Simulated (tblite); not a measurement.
Record of a relaxation.

Compound: C3H8F3PSi2.
Numbering: `[F:1][C:2]([F:3])([F:4])[C@@H:5]1[C@H:6]([SiH3:7])[P:8]1[SiH3:9]` (hydrogens: H10 on C5; H11 on C6; H12, H13, H14 on Si7; H15, H16, H17 on Si9)

Computed with GFN2-xTB (tblite), gas phase: L-BFGS steps from a force-field or distance-geometry start until the largest atomic force falls under 0.01 eV/Å. 12 of its 77 geometries are shown.

Step 0: E = -833.8323 eV, largest atomic force 2.249 eV/Å
```
atom  x, y, z in Å  |  force x, y, z in eV/Å
F1     -2.793    0.782   -0.215    0.769   1.028   1.021
C2     -1.657    1.391    0.253    0.810   0.459  -0.552
F3     -1.504    1.222    1.623   -0.898   0.428  -2.017
F4     -1.772    2.748   -0.042   -0.267  -1.607   0.859
C5     -0.446    0.857   -0.515   -0.135   0.361  -0.135
C6     -0.206   -0.620   -0.456    1.288   0.291  -1.220
Si7    -1.302   -1.745    0.496   -1.014  -1.306   0.900
P8      0.971    0.411    0.579   -1.012  -0.265   1.154
Si9     3.025    0.285   -0.138    1.076  -0.394  -0.998
H10    -0.299    1.357   -1.482   -0.172  -0.062   0.393
H11     0.194   -1.030   -1.420   -0.176   0.381   0.866
H12    -0.930   -3.146    0.190    0.087   0.311   0.015
H13    -1.163   -1.528    1.950   -0.028   0.011  -0.319
H14    -2.688   -1.585    0.042    0.092  -0.098   0.057
H15     3.707    1.573   -0.211   -0.067   0.092   0.044
H16     3.763   -0.604    0.802   -0.403   0.288  -0.148
H17     3.093   -0.356   -1.466    0.050   0.082   0.080
```

Step 7: E = -834.3194 eV, largest atomic force 0.414 eV/Å
```
atom  x, y, z in Å  |  force x, y, z in eV/Å
F1     -2.787    0.852   -0.179    0.216   0.163  -0.199
C2     -1.616    1.414    0.200    0.090  -0.017   0.113
F3     -1.571    1.238    1.529    0.017   0.032   0.009
F4     -1.774    2.737    0.001    0.127  -0.199  -0.059
C5     -0.400    0.858   -0.507   -0.275   0.116   0.169
C6     -0.180   -0.633   -0.424    0.036   0.186  -0.065
Si7    -1.352   -1.802    0.513   -0.032  -0.093   0.030
P8      0.957    0.345    0.681   -0.198   0.131  -0.112
Si9     3.023    0.282   -0.213    0.066  -0.049  -0.128
H10    -0.265    1.374   -1.465    0.210  -0.195   0.299
H11     0.251   -1.013   -1.348    0.105  -0.113   0.120
H12    -0.892   -3.157    0.182    0.004   0.080   0.015
H13    -1.176   -1.527    1.941   -0.094  -0.059  -0.073
H14    -2.722   -1.614    0.044    0.022  -0.093   0.012
H15     3.688    1.592   -0.216   -0.167  -0.084  -0.079
H16     3.702   -0.567    0.783   -0.099   0.070  -0.125
H17     3.106   -0.367   -1.531   -0.027   0.123   0.074
```

Step 14: E = -834.4124 eV, largest atomic force 0.362 eV/Å
```
atom  x, y, z in Å  |  force x, y, z in eV/Å
F1     -2.744    0.929   -0.274   -0.012  -0.063  -0.071
C2     -1.587    1.432    0.201   -0.081   0.086   0.020
F3     -1.631    1.254    1.530    0.010  -0.074  -0.056
F4     -1.680    2.758    0.002    0.161   0.002  -0.037
C5     -0.373    0.836   -0.447   -0.089   0.231   0.017
C6     -0.180   -0.648   -0.368    0.321   0.144   0.084
Si7    -1.373   -1.830    0.504   -0.035  -0.092   0.117
P8      0.948    0.357    0.747   -0.007  -0.222   0.065
Si9     2.950    0.289   -0.278    0.047   0.010   0.020
H10    -0.125    1.352   -1.367   -0.013   0.025  -0.113
H11     0.335   -1.045   -1.238   -0.066  -0.056  -0.031
H12    -0.850   -3.156    0.175   -0.005  -0.042  -0.009
H13    -1.250   -1.563    1.930   -0.073  -0.032   0.115
H14    -2.747   -1.692    0.041   -0.012   0.017  -0.088
H15     3.584    1.605   -0.282   -0.081   0.076  -0.077
H16     3.627   -0.537    0.720    0.093  -0.082  -0.034
H17     3.089   -0.329   -1.605   -0.162   0.075   0.076
```

Step 21: E = -834.4858 eV, largest atomic force 0.246 eV/Å
```
atom  x, y, z in Å  |  force x, y, z in eV/Å
F1     -2.677    1.015   -0.408    0.051   0.005  -0.066
C2     -1.542    1.454    0.177   -0.010   0.044   0.035
F3     -1.706    1.230    1.487   -0.015   0.053   0.021
F4     -1.533    2.785   -0.004   -0.085   0.062   0.121
C5     -0.304    0.839   -0.380   -0.044  -0.217  -0.108
C6     -0.143   -0.652   -0.283   -0.031  -0.181   0.044
Si7    -1.374   -1.853    0.542   -0.083  -0.034  -0.006
P8      0.965    0.313    0.854    0.062   0.029   0.023
Si9     2.917    0.317   -0.271   -0.204   0.030  -0.017
H10    -0.022    1.335   -1.303    0.089  -0.015  -0.053
H11     0.355   -1.088   -1.146    0.025   0.056   0.001
H12    -0.829   -3.169    0.177   -0.008   0.064   0.097
H13    -1.389   -1.639    1.990    0.016  -0.013  -0.114
H14    -2.717   -1.744   -0.029    0.065   0.088  -0.020
H15     3.417    1.681   -0.403    0.079   0.063   0.115
H16     3.663   -0.571    0.613    0.211   0.050  -0.004
H17     2.912   -0.240   -1.623   -0.119  -0.084  -0.069
```

Step 28: E = -834.5437 eV, largest atomic force 0.210 eV/Å
```
atom  x, y, z in Å  |  force x, y, z in eV/Å
F1     -2.601    1.095   -0.540   -0.056   0.029   0.095
C2     -1.508    1.472    0.159    0.020  -0.049   0.008
F3     -1.764    1.215    1.448   -0.087  -0.113  -0.042
F4     -1.454    2.811    0.052    0.076  -0.042  -0.065
C5     -0.273    0.801   -0.344    0.147  -0.048   0.040
C6     -0.124   -0.693   -0.214   -0.127   0.012  -0.075
Si7    -1.402   -1.878    0.557    0.024   0.070  -0.047
P8      0.963    0.276    0.928    0.183   0.079   0.065
Si9     2.871    0.342   -0.282   -0.090   0.013   0.002
H10     0.081    1.262   -1.262   -0.050   0.036  -0.024
H11     0.392   -1.118   -1.072   -0.006  -0.057   0.032
H12    -0.815   -3.184    0.243   -0.064  -0.040   0.030
H13    -1.488   -1.693    2.004   -0.020   0.050  -0.070
H14    -2.686   -1.708   -0.122    0.030   0.007   0.026
H15     3.325    1.728   -0.403    0.014  -0.047   0.026
H16     3.801   -0.503    0.470    0.000   0.074  -0.051
H17     2.675   -0.211   -1.632    0.007   0.028   0.050
```

Step 35: E = -834.5587 eV, largest atomic force 0.110 eV/Å
```
atom  x, y, z in Å  |  force x, y, z in eV/Å
F1     -2.583    1.122   -0.564   -0.040  -0.024  -0.052
C2     -1.492    1.458    0.157   -0.004  -0.038  -0.031
F3     -1.796    1.175    1.429    0.036   0.011   0.022
F4     -1.399    2.796    0.061    0.001   0.006   0.081
C5     -0.253    0.787   -0.331    0.041  -0.048   0.029
C6     -0.112   -0.703   -0.193   -0.042  -0.026  -0.066
Si7    -1.408   -1.875    0.551   -0.019   0.033   0.013
P8      0.975    0.269    0.955    0.025   0.054   0.034
Si9     2.849    0.355   -0.287    0.046   0.028  -0.025
H10     0.096    1.254   -1.250   -0.017  -0.021   0.019
H11     0.405   -1.145   -1.038    0.062  -0.035  -0.034
H12    -0.843   -3.196    0.275   -0.020  -0.069  -0.017
H13    -1.526   -1.681    1.986   -0.024   0.069   0.082
H14    -2.675   -1.693   -0.145   -0.054   0.016  -0.046
H15     3.305    1.739   -0.396   -0.013   0.032  -0.020
H16     3.843   -0.457    0.409   -0.002  -0.021   0.010
H17     2.606   -0.195   -1.628    0.023   0.032   0.001
```

Step 41: E = -834.5696 eV, largest atomic force 0.124 eV/Å
```
atom  x, y, z in Å  |  force x, y, z in eV/Å
F1     -2.574    1.128   -0.584    0.044   0.004   0.033
C2     -1.485    1.428    0.158    0.018   0.002   0.023
F3     -1.801    1.128    1.423   -0.037  -0.048   0.017
F4     -1.365    2.766    0.102   -0.037   0.013   0.008
C5     -0.246    0.756   -0.331   -0.009   0.040  -0.008
C6     -0.094   -0.730   -0.192    0.033   0.014   0.047
Si7    -1.428   -1.868    0.555    0.037   0.053  -0.027
P8      0.989    0.267    0.959   -0.098  -0.063  -0.042
Si9     2.853    0.384   -0.295    0.079  -0.003  -0.007
H10     0.088    1.248   -1.242    0.059  -0.091  -0.045
H11     0.444   -1.178   -1.024   -0.040   0.000   0.018
H12    -0.907   -3.215    0.298   -0.026   0.019   0.034
H13    -1.561   -1.610    1.984   -0.013  -0.009  -0.016
H14    -2.682   -1.670   -0.171    0.021   0.019   0.003
H15     3.302    1.772   -0.397   -0.032  -0.002  -0.019
H16     3.866   -0.431    0.377   -0.031   0.007   0.003
H17     2.594   -0.166   -1.632    0.033   0.046  -0.021
```

Step 48: E = -834.5781 eV, largest atomic force 0.071 eV/Å
```
atom  x, y, z in Å  |  force x, y, z in eV/Å
F1     -2.549    1.139   -0.606    0.001   0.002  -0.012
C2     -1.472    1.408    0.162    0.029   0.004   0.002
F3     -1.813    1.072    1.411    0.002  -0.030   0.009
F4     -1.345    2.747    0.152    0.001  -0.001  -0.017
C5     -0.232    0.736   -0.327    0.024   0.027   0.000
C6     -0.080   -0.749   -0.177    0.027  -0.013   0.025
Si7    -1.442   -1.850    0.557   -0.035  -0.055   0.026
P8      1.000    0.250    0.967    0.019   0.000  -0.068
Si9     2.861    0.406   -0.302   -0.047   0.008   0.020
H10     0.113    1.198   -1.248   -0.008   0.027  -0.004
H11     0.455   -1.207   -1.004   -0.020   0.001  -0.011
H12    -0.967   -3.219    0.340    0.015   0.010   0.015
H13    -1.605   -1.568    1.976   -0.009  -0.013   0.036
H14    -2.673   -1.637   -0.200   -0.020   0.031  -0.023
H15     3.271    1.806   -0.410   -0.009  -0.011   0.025
H16     3.884   -0.409    0.348    0.001   0.013   0.003
H17     2.588   -0.112   -1.649    0.029   0.000  -0.028
```

Step 55: E = -834.5808 eV, largest atomic force 0.038 eV/Å
```
atom  x, y, z in Å  |  force x, y, z in eV/Å
F1     -2.541    1.137   -0.609   -0.023  -0.006  -0.007
C2     -1.465    1.401    0.162   -0.010   0.006  -0.013
F3     -1.806    1.048    1.408   -0.004   0.022  -0.009
F4     -1.345    2.740    0.163    0.015  -0.004   0.020
C5     -0.228    0.733   -0.331   -0.004   0.010   0.000
C6     -0.082   -0.753   -0.173    0.002   0.006  -0.012
Si7    -1.454   -1.847    0.565    0.007  -0.006   0.008
P8      1.005    0.248    0.958    0.019  -0.024  -0.022
Si9     2.861    0.408   -0.310   -0.010   0.008   0.008
H10     0.112    1.195   -1.255   -0.005   0.001   0.002
H11     0.442   -1.214   -1.007    0.007  -0.017   0.009
H12    -0.976   -3.217    0.357   -0.011   0.025   0.002
H13    -1.617   -1.567    1.986   -0.013  -0.015  -0.008
H14    -2.673   -1.615   -0.209    0.010  -0.007   0.019
H15     3.262    1.812   -0.398   -0.001   0.009   0.015
H16     3.883   -0.400    0.350    0.011   0.000  -0.003
H17     2.615   -0.098   -1.666    0.010  -0.007  -0.009
```

Step 62: E = -834.5816 eV, largest atomic force 0.026 eV/Å
```
atom  x, y, z in Å  |  force x, y, z in eV/Å
F1     -2.541    1.142   -0.614    0.010   0.004   0.003
C2     -1.465    1.400    0.161   -0.008   0.006   0.005
F3     -1.810    1.045    1.405   -0.001  -0.002  -0.005
F4     -1.339    2.738    0.169    0.010   0.000  -0.006
C5     -0.227    0.730   -0.333   -0.017  -0.010  -0.007
C6     -0.082   -0.757   -0.175   -0.012   0.006  -0.009
Si7    -1.455   -1.844    0.569   -0.014  -0.014   0.007
P8      1.009    0.241    0.952    0.012   0.007   0.022
Si9     2.864    0.412   -0.314    0.006  -0.002   0.001
H10     0.111    1.194   -1.257    0.001  -0.007  -0.005
H11     0.440   -1.225   -1.006   -0.003   0.004  -0.006
H12    -0.981   -3.214    0.364    0.000  -0.001  -0.004
H13    -1.629   -1.571    1.990    0.004   0.002  -0.008
H14    -2.673   -1.610   -0.205    0.000  -0.003   0.010
H15     3.256    1.819   -0.388   -0.001   0.006   0.002
H16     3.889   -0.393    0.345    0.007   0.001  -0.003
H17     2.628   -0.093   -1.673    0.006   0.005   0.002
```

Step 69: E = -834.5820 eV, largest atomic force 0.011 eV/Å
```
atom  x, y, z in Å  |  force x, y, z in eV/Å
F1     -2.540    1.151   -0.617    0.004   0.006  -0.006
C2     -1.464    1.401    0.160    0.005  -0.002   0.000
F3     -1.814    1.044    1.401    0.003   0.004   0.004
F4     -1.328    2.738    0.171   -0.002   0.001   0.001
C5     -0.229    0.725   -0.334    0.004  -0.003  -0.003
C6     -0.086   -0.761   -0.175    0.000  -0.001  -0.002
Si7    -1.459   -1.848    0.572    0.004   0.009  -0.003
P8      1.009    0.238    0.950   -0.002  -0.006   0.002
Si9     2.868    0.415   -0.314   -0.005   0.001  -0.001
H10     0.109    1.185   -1.260   -0.003   0.002  -0.004
H11     0.435   -1.227   -1.008   -0.003  -0.007   0.002
H12    -0.984   -3.218    0.364   -0.004  -0.004   0.000
H13    -1.633   -1.572    1.992    0.010  -0.002   0.005
H14    -2.679   -1.610   -0.196   -0.004  -0.005  -0.002
H15     3.251    1.825   -0.379    0.000  -0.001   0.001
H16     3.899   -0.388    0.339   -0.003   0.004   0.006
H17     2.640   -0.086   -1.675   -0.004   0.005   0.000
```

Step 76: E = -834.5821 eV, largest atomic force 0.009 eV/Å
```
atom  x, y, z in Å  |  force x, y, z in eV/Å
F1     -2.536    1.160   -0.622   -0.007   0.000   0.004
C2     -1.461    1.402    0.158    0.002   0.000  -0.005
F3     -1.814    1.045    1.399    0.001  -0.004  -0.006
F4     -1.319    2.739    0.173    0.003   0.003  -0.001
C5     -0.229    0.722   -0.336    0.001  -0.003   0.000
C6     -0.088   -0.764   -0.176    0.002  -0.005   0.002
Si7    -1.462   -1.850    0.573    0.005   0.006  -0.001
P8      1.008    0.232    0.949   -0.003   0.000  -0.008
Si9     2.867    0.417   -0.313    0.002   0.002  -0.003
H10     0.107    1.181   -1.263    0.007  -0.001   0.006
H11     0.431   -1.234   -1.008   -0.001   0.004  -0.003
H12    -0.990   -3.220    0.364   -0.001  -0.005  -0.001
H13    -1.627   -1.573    1.994    0.002  -0.001   0.004
H14    -2.685   -1.615   -0.192   -0.001   0.004   0.002
H15     3.247    1.829   -0.374   -0.004   0.002   0.003
H16     3.901   -0.381    0.340   -0.005  -0.001   0.003
H17     2.642   -0.077   -1.677   -0.005  -0.001   0.003
```

Question: Summarise the path.

Answer: The energy falls by 0.7498 eV from step 0 to step 76; nine tenths of that is first reached at step 24. It falls at every step. The largest force goes from 2.249 to 0.009 eV/Å. Among the bonds P8–Si9 changes most, from 2.179 to 2.254 Å; the atoms move by 0.426 Å rms after alignment.

Question: Follow the three bonds and two angles with the largest change from start to end.

Answer: 
| step | E above end (eV) | largest force (eV/Å) | P8–Si9 (Å) | C6–Si7 (Å) | C2–F3 (Å) | C5–P8–Si9 (°) | C6–P8–Si9 (°) |
| --- | --- | --- | --- | --- | --- | --- | --- |
| 0 | 0.7498 | 2.249 | 2.179 | 1.837 | 1.389 | 122.9 | 112.2 |
| 3 | 0.3373 | 0.422 | 2.263 | 1.909 | 1.336 | 119.1 | 109.0 |
| 7 | 0.2628 | 0.414 | 2.252 | 1.902 | 1.342 | 114.8 | 108.0 |
| 10 | 0.2108 | 0.312 | 2.258 | 1.914 | 1.340 | 112.8 | 106.7 |
| 13 | 0.1802 | 0.305 | 2.255 | 1.896 | 1.340 | 111.4 | 105.1 |
| 17 | 0.1380 | 0.214 | 2.243 | 1.907 | 1.341 | 107.8 | 102.2 |
| 20 | 0.1069 | 0.324 | 2.254 | 1.912 | 1.339 | 106.1 | 102.2 |
| 23 | 0.0820 | 0.252 | 2.247 | 1.899 | 1.339 | 103.9 | 102.2 |
| 26 | 0.0540 | 0.276 | 2.250 | 1.903 | 1.339 | 101.9 | 101.2 |
| 30 | 0.0312 | 0.127 | 2.256 | 1.903 | 1.339 | 100.0 | 99.9 |
| 33 | 0.0260 | 0.104 | 2.245 | 1.901 | 1.338 | 99.3 | 99.6 |
| 36 | 0.0219 | 0.121 | 2.254 | 1.899 | 1.339 | 98.9 | 99.5 |
| 40 | 0.0141 | 0.130 | 2.254 | 1.903 | 1.338 | 98.6 | 99.3 |
| 43 | 0.0089 | 0.116 | 2.247 | 1.908 | 1.339 | 98.7 | 99.9 |
| 46 | 0.0057 | 0.074 | 2.258 | 1.901 | 1.339 | 98.2 | 99.8 |
| 50 | 0.0029 | 0.058 | 2.253 | 1.902 | 1.338 | 97.9 | 99.9 |
| 53 | 0.0017 | 0.047 | 2.252 | 1.904 | 1.339 | 98.0 | 100.2 |
| 56 | 0.0011 | 0.048 | 2.255 | 1.903 | 1.339 | 97.9 | 100.2 |
| 59 | 0.0007 | 0.023 | 2.253 | 1.903 | 1.339 | 97.9 | 100.5 |
| 63 | 0.0005 | 0.024 | 2.253 | 1.903 | 1.339 | 98.0 | 100.5 |
| 66 | 0.0004 | 0.031 | 2.254 | 1.904 | 1.339 | 98.0 | 100.6 |
| 69 | 0.0002 | 0.011 | 2.254 | 1.904 | 1.338 | 98.2 | 100.9 |
| 73 | 0.0001 | 0.024 | 2.254 | 1.903 | 1.339 | 98.1 | 100.9 |
| 76 | 0.0000 | 0.009 | 2.254 | 1.904 | 1.339 | 98.1 | 101.0 |

What follows is the cost of the whole relaxation. Hardware: one thread of an Arm Neoverse V1, no GPU, shared host with 32 logical CPUs at a one-minute load of 18. Cost: 0.73 s.
